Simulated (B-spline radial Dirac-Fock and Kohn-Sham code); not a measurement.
The computed values come from a radial finite-basis atomic code: one-electron (LDA, Dirac) transition rates at Dirac-Fock energies. Free neutral atoms.

Q: Order these holes by natural width, smallest first.
A. Gd M4 (3d3/2)
B. Hg M5 (3d5/2)
C. Sg M5 (3d5/2)
D. Ds L2 (2p1/2)
E. Sr M4 (3d3/2)

A: E (0.0660 eV), A (1.02 eV), B (2.47 eV), C (5.47 eV), D (17.6 eV).
